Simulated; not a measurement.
Species: C4H3O2, charge -1, multiplicity 1. It need not be the lowest isomer of its formula. Whether it binds its extra electron was not tested at this geometry. 
Coordinates optimised at B3LYP-D3(BJ)/def2-TZVP:
```
C
O 1 1.3403
C 1 1.3542 2 112.97
O 1 1.3802 2 114.99 3 -180.00
H 4 0.9638 1 105.45 2 0.00
H 3 1.0832 1 123.75 2 180.00
C 3 1.4725 6 127.08 1 180.00
C 7 1.3494 3 101.79 6 -180.00
H 8 1.0800 7 136.42 3 180.00
```
Charge -1, spin multiplicity 1.

Basis-set convergence of Hartree-Fock and MP2 correlation energies (hartree) with the program. Cores are frozen in the correlated levels unless marked. Spin-orbit coupling is left out. Non-relativistic.

```
basis        functions       E(HF)  E(corr, MP2)
-----------  ---------  ----------  ------------
aug-cc-pVDZ        165  -302.87956      -0.94434
aug-cc-pVTZ        345  -302.94855      -1.13495
aug-cc-pVQZ        618  -302.96673      -1.20215
```

Extrapolating the two largest sets (X = 3 and 4) as X^-3: E(corr) = (64·(-1.20215) - 27·(-1.13495))/37 = -1.2512 Eh, an estimate of the basis-set limit. The largest set recovers 96.1 % of it, the smallest 75.5 %.
